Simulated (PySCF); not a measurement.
Isomers of C4H13NO2Si2, one GFN2-xTB conformer each. Single-point energies are computed at PBE0/pcSseg-1 (PySCF, gas phase, no added dispersion term), electronic only.

```json
{"SMILES": "C=C(C[Si@@H](O)N[SiH3])OC", "GFN2-xTB relative energy (kJ/mol)": "132.3"}
{"SMILES": "C[Si@@H]([SiH3])COCC(N)=O", "GFN2-xTB relative energy (kJ/mol)": "388.8"}
{"SMILES": "C[SiH2]NC(=O)[C@@H](C)O[SiH3]", "GFN2-xTB relative energy (kJ/mol)": "48.3"}
{"SMILES": "C[SiH2]O[Si@@H](O)[C@H]1CCN1", "GFN2-xTB relative energy (kJ/mol)": "0.0"}
{"SMILES": "C[C@H](C=O)O[SiH2]N(C)[SiH3]", "GFN2-xTB relative energy (kJ/mol)": "110.4"}
{"SMILES": "CCO[Si@@H](O)[C@H]1C[SiH2]N1", "GFN2-xTB relative energy (kJ/mol)": "81.5"}
```

Conformers: `[CH2:1]=[C:2]([CH2:3][Si@@H:4]([OH:5])[NH:6][SiH3:7])[O:8][CH3:9]` with C1–C2–C3–Si4 114°, C2–C3–Si4–O5 59°, C3–Si4–O5–H -25°, C3–Si4–N6–Si7 51°, C1–C2–O8–C9 1°; `[CH3:1][Si@@H:2]([SiH3:3])[CH2:4][O:5][CH2:6][C:7]([NH2:8])=[O:9]` with C1–Si2–C4–O5 -79°, Si2–C4–O5–C6 -178°, C4–O5–C6–C7 76°, O5–C6–C7–N8 29°, C6–C7–N8–H 179° and -1°; `[CH3:1][SiH2:2][NH:3][C:4](=[O:5])[C@@H:6]([CH3:7])[O:8][SiH3:9]` with C1–Si2–N3–C4 -179°, Si2–N3–C4–O5 0°, N3–C4–C6–C7 76°, C4–C6–O8–Si9 -21°; `[CH3:1][SiH2:2][O:3][Si@@H:4]([OH:5])[C@H:6]1[CH2:7][CH2:8][NH:9]1` with C1–Si2–O3–Si4 -34°, Si2–O3–Si4–O5 75°, O3–Si4–O5–H 60°, O3–Si4–C6–C7 73°, Si4–C6–C7–C8 102°, C6–C7–C8–N9 15°, C7–C8–N9–C6 -15°, Si4–C6–N9–C8 -102°; `[CH3:1][C@H:2]([CH:3]=[O:4])[O:5][SiH2:6][N:7]([CH3:8])[SiH3:9]` with C1–C2–C3–O4 -117°, C1–C2–O5–Si6 108°, C2–O5–Si6–N7 -173°, O5–Si6–N7–C8 35°; `[CH3:1][CH2:2][O:3][Si@@H:4]([OH:5])[C@H:6]1[CH2:7][SiH2:8][NH:9]1` with C1–C2–O3–Si4 -173°, C2–O3–Si4–O5 52°, O3–Si4–O5–H 159°, O3–Si4–C6–C7 175°, Si4–C6–C7–Si8 111°, C6–C7–Si8–N9 6°, C7–Si8–N9–C6 -7°, Si4–C6–N9–Si8 -110°.

Problem. What does PBE0/pcSseg-1 give for the same structures?

Solution. 
```
                       SMILES  PBE0/pcSseg-1 E (Eh)  PBE0/pcSseg-1 (kJ/mol)  GFN2-xTB (kJ/mol)  point group
 C[SiH2]O[Si@@H](O)[C@H]1CCN1            -943.81119                     0.0                0.0           C1
 CCO[Si@@H](O)[C@H]1C[SiH2]N1            -943.78411                    71.1               81.5           C1
C[SiH2]NC(=O)[C@@H](C)O[SiH3]            -943.78219                    76.1               48.3           C1
    C=C(C[Si@@H](O)N[SiH3])OC            -943.77797                    87.2              132.3           C1
 C[C@H](C=O)O[SiH2]N(C)[SiH3]            -943.75396                   150.2              110.4           C1
    C[Si@@H]([SiH3])COCC(N)=O            -943.72331                   230.7              388.8           C1
```

Both levels put the same isomer lowest; measured from each level's own lowest isomer, the values differ by up to 158.1 kJ/mol (C[Si@@H]([SiH3])COCC(N)=O: 388.8 against 230.7). As drawn, the lowest has a four-membered ring, an O–H bond and an Si–O bond, which the highest lacks; the highest has a C=O bond, a C(=O)–N unit and an Si–Si bond, which the lowest lacks. Neighbours about 10 kJ/mol apart or less (CCO[Si@@H](O)[C@H]1C[SiH2]N1 and C[SiH2]NC(=O)[C@@H](C)O[SiH3]) can change places with a better method, another conformer or zero-point energy.

Problem. Which frontier levels, dipoles and rotational constants go with these structures?

Solution. 
```json
{"SMILES": "C[SiH2]O[Si@@H](O)[C@H]1CCN1", "HOMO (eV, PBE0/pcSseg-1)": "-6.06", "LUMO (eV)": "0.77", "dipole (D)": "1.43", "A, B, C (MHz)": "2447, 578.4, 499.0"}
{"SMILES": "CCO[Si@@H](O)[C@H]1C[SiH2]N1", "HOMO (eV, PBE0/pcSseg-1)": "-6.27", "LUMO (eV)": "0.05", "dipole (D)": "0.64", "A, B, C (MHz)": "2672, 565.2, 542.0"}
{"SMILES": "C[SiH2]NC(=O)[C@@H](C)O[SiH3]", "HOMO (eV, PBE0/pcSseg-1)": "-7.63", "LUMO (eV)": "0.00", "dipole (D)": "5.08", "A, B, C (MHz)": "2504, 586.1, 504.6"}
{"SMILES": "C=C(C[Si@@H](O)N[SiH3])OC", "HOMO (eV, PBE0/pcSseg-1)": "-6.70", "LUMO (eV)": "0.49", "dipole (D)": "1.91", "A, B, C (MHz)": "2411, 555.2, 477.5"}
{"SMILES": "C[C@H](C=O)O[SiH2]N(C)[SiH3]", "HOMO (eV, PBE0/pcSseg-1)": "-6.49", "LUMO (eV)": "-1.30", "dipole (D)": "4.05", "A, B, C (MHz)": "2460, 619.4, 518.8"}
{"SMILES": "C[Si@@H]([SiH3])COCC(N)=O", "HOMO (eV, PBE0/pcSseg-1)": "-7.14", "LUMO (eV)": "0.03", "dipole (D)": "2.99", "A, B, C (MHz)": "1897, 594.3, 499.8"}
```

Timing: 6 timed runs behind this (PBE0/pcSseg-1 NMR shielding; inputs of 22 atoms) needed 58 to 98 s of wall time each (median 93 s), on one thread of various AMD EPYC, Arm Neoverse and Intel Xeon processors. The hosts were shared with other jobs, which can slow a run.
